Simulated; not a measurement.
Exchange energies: the exact (Fock) value of the Kohn-Sham orbitals and density-functional approximations, in hartree. Species: H 1s1; Zn [Ar] 3d10 4s2; B+ [He] 2s2; Mn [Ar] 3d5 4s2; Hf4+ [Xe] 4f14. All-electron calculation, non-relativistic Kohn-Sham, r2SCAN, spin-polarised, spherical densities, point nucleus; meta-GGA in the generalised Kohn-Sham scheme. Program: a radial shooting solver on a logarithmic mesh with Libxc functionals. Every spin shell is full or empty, so the densities are truly spherical. Functionals are evaluated on that one density, not self-consistently.

functional          H        Zn        B+        Mn      Hf4+
exact       -0.310339  -69.4940  -3.48886  -50.9188  -288.369
LDA          -0.26651   -65.571   -3.0347   -47.636   -277.25
B86b         -0.30752   -69.807   -3.4827   -51.055   -288.87
G96          -0.30959   -69.940   -3.4811   -51.113   -290.16
EV93         -0.32277   -69.876   -3.6513   -51.264   -287.49
TPSS         -0.31071   -69.718   -3.5050   -51.039   -287.68
revTPSS      -0.31065   -69.202   -3.4983   -50.663   -286.20
SCAN         -0.31071   -69.837   -3.4798   -51.116   -288.95
MS2          -0.31084   -69.462   -3.5081   -50.901   -286.90
MVS          -0.31075   -69.665   -3.4735   -50.934   -288.93

Timing: 5 timed runs behind this needed 0.08 to 0.42 s of wall time each (median 0.29 s), on one thread (processor not recorded).
